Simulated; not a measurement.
`C[Si]C(C)C` + NH₃ → `C[Si]N` + propane at 600 K and 1 bar (ligand exchange at the Si–C bond).

Computed with an electronic-structure code on PBE0-D4/def2-TZVP structures; ΔE is electronic, products minus reactants. CCSD(T)/CBS adds triple-zeta CCSD(T) − MP2 to the extrapolated MP2 energy (def2 sets, frozen cores). This one scheme is used for every species. Each species was taken in one conformer, which may not be the lowest.

| species | CCSD(T)/CBS energy (Eh) | H − E (kJ/mol) | S (J/(mol·K)) |
| --- | --- | --- | --- |
| `C[Si]C(C)C` | -447.26089 | 410.8 | 473.6 |
| NH₃ | -56.50880 | 112.4 | 219.5 |
| `C[Si]N` | -384.84019 | 208.0 | 361.9 |
| `CCC` | -118.98051 | 315.9 | 335.6 |

H − E and S are ideal-gas, rigid-rotor, harmonic terms from PBE0-D4/def2-TZVP, for one conformer and one mirror image of each species. 1 Eh = 2625.50 kJ/mol, R = 8.31446 J/(mol·K).

**Question.** By hand: ΔE, ΔH, ΔS and ΔG.

**Answer.** ΔE = (-384.84019) + (-118.98051) − (-447.26089) − (-56.50880) = -0.05101 Eh = -133.9 kJ/mol. Δ(H − E) = 208.0 + 315.9 − 410.8 − 112.4 = 0.7, so ΔH = -133.2 kJ/mol. ΔS = 361.9 + 335.6 − 473.6 − 219.5 = 4.4 J/(mol·K). ΔG = -133.2 − 600 × (4.4)/1000 = -135.8 kJ/mol.

**Question.** By hand: the equilibrium constant, and the temperature at which ΔG would vanish if ΔH and ΔS stayed fixed.

**Answer.** log₁₀ K = −ΔG/(RT ln 10) = 11.8. ΔH and −TΔS have one sign here, so there is no such temperature. One of them is within its doubt of zero, so this could turn.

The number of gas molecules stays the same, so ΔS is small and ΔH decides. A doubt of 5 kJ/mol in ΔE shifts log₁₀ K by 0.4 here. Other conformers and mirror images would add mixing entropy, several J/(mol·K) or more a flexible species. Modes under 60 cm⁻¹, often nearly free rotors, make the harmonic entropy too high. These are equilibria of isolated gas molecules and say nothing of rates. Largest T1 diagnostic: 0.013 (customary marks: 0.02 for closed shells, 0.045 for open ones).

Wall-clock times of runs on species here (4 to 15 atoms): PBE0-D4/def2-TZVP relaxation (4 runs), 2.4 to 44 s each; PBE0-D4/def2-TZVP vibrational analysis (4 runs), 7.5 s to 4.3 min each. They ran on 2 to 4 threads of AMD EPYC 7R13 or Arm Neoverse V1 (where recorded). Some hosts were shared, and the program was a development build.
